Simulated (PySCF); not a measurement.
**Two-component Hartree-Fock for At⁷⁵⁺ (astatine, charge +75)**

Start: [Ne]. Calculated with PySCF 2.14 in an uncontracted even-tempered set (16 s from 16 bohr⁻², ratio 2.6; 14 p from 21 bohr⁻², ratio 2.6; 6 d from 21 bohr⁻², ratio 2.8; 3 f from 440 bohr⁻², ratio 2.8): generalised Hartree-Fock with the X2C-1e Hamiltonian and a Gaussian nucleus; spin-orbit coupling (SO) screened by Boettger's factors.

| spinor shell | electrons | ε, screened SO (eV) | weight of nominal j (screened SO) | rms radius, screened SO (bohr) |
| --- | --- | --- | --- | --- |
| 1s1/2 | 2 | -103647.2 | 1.000 | 0.0172 |
| 2s1/2 | 2 | -24527.8 | 1.000 | 0.0683 |
| 2p1/2 | 2 | -23931.6 | 1.000 | 0.0575 |
| 2p3/2 | 4 | -21242.8 | 1.000 | 0.0657 |

```csv
quantity,screened SO
E (hartree),-15118.26126
M_J,0
⟨J²⟩,0.000
⟨L²⟩,0.065
⟨S²⟩,0.065
```

Breit and QED terms are absent; they matter most for the inner s and p1/2 levels.

Densities and radii are taken from the X2C orbitals without a picture-change correction, which distorts them close to the nucleus.
